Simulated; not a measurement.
A made-up structure of C₂H₅BN (charge -1), singlet:

```json
{"atom": "B1", "x (Å)": "0.0067", "y (Å)": "1.0923", "z (Å)": "-0.5356"}
{"atom": "C2", "x (Å)": "-0.1817", "y (Å)": "-0.1835", "z (Å)": "0.3092"}
{"atom": "C3", "x (Å)": "-1.0148", "y (Å)": "-0.2575", "z (Å)": "1.3563"}
{"atom": "N4", "x (Å)": "0.6178", "y (Å)": "-1.2362", "z (Å)": "-0.1529"}
{"atom": "H5", "x (Å)": "0.7648", "y (Å)": "1.1346", "z (Å)": "-1.4763"}
{"atom": "H6", "x (Å)": "-0.6076", "y (Å)": "2.1083", "z (Å)": "-0.2805"}
{"atom": "H7", "x (Å)": "0.6120", "y (Å)": "-2.1519", "z (Å)": "0.2965"}
{"atom": "H8", "x (Å)": "1.2283", "y (Å)": "-1.1025", "z (Å)": "-0.9590"}
{"atom": "H9", "x (Å)": "-1.4810", "y (Å)": "0.6882", "z (Å)": "1.4655"}
```

It is relaxed with PBE-D4/def2-SVPD and then PBE0-D4/def2-TZVPD. Atoms count as bonded within 1.22 times the sum of their covalent radii (H–H: 0.88 Å). The end point is not checked to be a true minimum.

**Question.** Does its bonding change? (Judge from chemistry; the calculation decides.)

**Answer.** The calculation gives: No: no bond forms or breaks.

Where it ends: The first stage lowers the energy by 0.24 eV in 5 steps. It ends as C₂H₅BN ([BH2][C]([CH])[NH2]), total charge -1:
```
9
angstrom
B -0.0375 1.1201 -0.4413
C 0.1056 -0.1606 0.3348
C -1.1200 -0.2495 0.9070
N 0.9480 -1.2659 0.1171
H -0.0272 1.1110 -1.6653
H -0.1978 2.1891 0.0968
H 0.4325 -2.1306 0.2623
H 1.3792 -1.2453 -0.7990
H -1.5382 0.7234 1.2107
```

Labels in which every atom is bracketed show which atoms are joined, not bond orders.

For scale, one of the runs: PBE0-D4/def2-TZVPD relaxation, 193 basis functions, launched by `dft run in.yaml --threads 2 --pin off --events-out ev --progress --plain --max-ram 4352MiB`. The run took about 95 s on 2 CPU threads of an Arm Neoverse V1 (shared host).
